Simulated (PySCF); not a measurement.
Broadened absorption spectrum of Fe(SbH3)(CO)4

Species: Fe(SbH3)(CO)4, C4H3FeO4Sb (singlet state).
Geometry (PBE0-D3(BJ)/def2-SVP, Å), atoms numbered from 1 in this order:
```
atom  x, y, z in Å
Fe1    0.0030    0.0050   -0.6053
Sb2   -0.0163   -0.0389    1.8716
H3     0.8164    1.1617    2.7379
H4     0.6104   -1.3822    2.7009
H5    -1.4900    0.0699    2.7092
C6     0.0239    0.0386   -2.3614
O7     0.0388    0.0584   -3.5049
C8     1.7801    0.0008   -0.5632
O9     2.9285    0.0012   -0.5680
C10   -0.8777    1.5497   -0.5546
O11   -1.4424    2.5497   -0.5497
C12   -0.8879   -1.5347   -0.6223
O13   -1.4563   -2.5315   -0.6681
```

The calculation used TDDFT PBE0/def2-SVPD, vertical, gas phase, core orbitals frozen in the response, def2 core potentials past Kr (PySCF 2.14.0, density-fitted response routines). Spin–orbit coupling is left out.

Each state is given a Gaussian of 0.5 eV full width at half maximum, with ε(max) = 2.175×10⁸ f / Δν̃ (Δν̃ the width in cm⁻¹). The width is an assumption, not a result. The curve ends short of the highest state used, and states not computed would add to its high-energy end.

| E (eV) | ε (L mol⁻¹ cm⁻¹) |
| --- | --- |
| 2.40 | 0 |
| 2.49 | 0 |
| 2.58 | 0 |
| 2.67 | 0 |
| 2.76 | 0 |
| 2.85 | 1 |
| 2.93 | 1 |
| 3.02 | 2 |
| 3.11 | 2 |
| 3.20 | 3 |
| 3.29 | 5 |
| 3.38 | 14 |
| 3.46 | 39 |
| 3.55 | 115 |
| 3.64 | 290 |
| 3.73 | 615 |
| 3.82 | 1093 |
| 3.91 | 1627 |
| 4.00 | 2027 |
| 4.08 | 2122 |
| 4.17 | 1892 |
| 4.26 | 1431 |
| 4.35 | 961 |
| 4.44 | 683 |

(1) Where are the band maxima, and which computed states make them?

(2) Does any computed singlet lie in the visible range?

(3) Coming from long wavelengths, where does ε first pass 100 L mol⁻¹ cm⁻¹?

(4) On this curve, what absorbance would a 10⁻³ mol/L sample give at 365 nm over a 1 cm path?

## Answers

(1) 305 nm (4.07 eV), ε about 2100, made up of S6 (98%) (ε in L mol⁻¹ cm⁻¹; maxima over ε = 5, shares over 10%). The states used: S1 3.15 eV (f 0.0000); S2 3.17 eV (f 0.0000); S3 3.75 eV (f 0.0000); S4 3.95 eV (f 0.0004); S5 3.95 eV (f 0.0004); S6 4.07 eV (f 0.038); S7 4.14 eV (f 0.0001); S8 4.14 eV (f 0.0001); S9 4.71 eV (f 0.0002); S10 4.85 eV (f 0.013); S11 4.86 eV (f 0.014); S12 4.99 eV (f 0.0038); S13 5.00 eV (f 0.0031); S14 5.04 eV (f 0.0001).

(2) 2 computed singlets (S1 to S2) lie in the visible range (380 to 750 nm), S1 for one at 393 nm, dark in the vertical dipole picture (f under 0.0005); light of that wavelength is violet, and its complementary colour is yellow-green; a Tamm–Dancoff triplet lies at 476 nm, without intensity as long as spin–orbit coupling is left out.

(3) At about 350 nm (3.54 eV), 0.38 eV above S1.

(4) 365 nm is 3.397 eV, where ε is about 17 L mol⁻¹ cm⁻¹, so A = ε c l ≈ 0.017 (Beer–Lambert, with the gas-phase spectrum and the assumed width).

All these states lie below the vertical ionisation energy of 8.02 eV (ΔSCF).

The TDDFT PBE0/def2-SVPD run behind this (13 atoms in its input) took 9 min of wall time on one thread of Arm Neoverse V2, with a peak memory of 1.4 GiB. The host was shared with other jobs.
